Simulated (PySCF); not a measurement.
Method: PBE0-D3(BJ)/def2-TZVP (PySCF 2.14.0). Isolated molecules, 0 K electronic values unless said otherwise. One relaxed conformer stands for a flexible species; it need not be the lowest. Delta-SCF ions had no search for a lower state. Excitations are Tamm–Dancoff values on a coarser integration grid. The basis has no diffuse functions, so Rydberg states are missing or too high.

Reference species (SMILES): `[SiH](=[SiH2])[SiH2]C` (C–Si–Si–Si torsion 105°) (neutral, multiplicity 1).

```json
{
  "HOMO–LUMO gap": "4.03 eV",
  "vertical ionisation energy (Delta-SCF)": "7.64 eV",
  "brightest of the four lowest singlets (TDA)": "4.18 eV"
}
```

Changed species: `C/[SiH]=[SiH]/[SiH3]`.

What does the change do to the HOMO–LUMO gap, vertical ionisation energy (Delta-SCF) and brightest of the four lowest singlets (TDA)?

the HOMO–LUMO gap rises by 0.07 eV, to 4.10 eV; the vertical ionisation energy (Delta-SCF) decreases by 0.19 eV, to 7.45 eV; the brightest of the four lowest singlets (TDA) rises by 0.05 eV, to 4.23 eV.
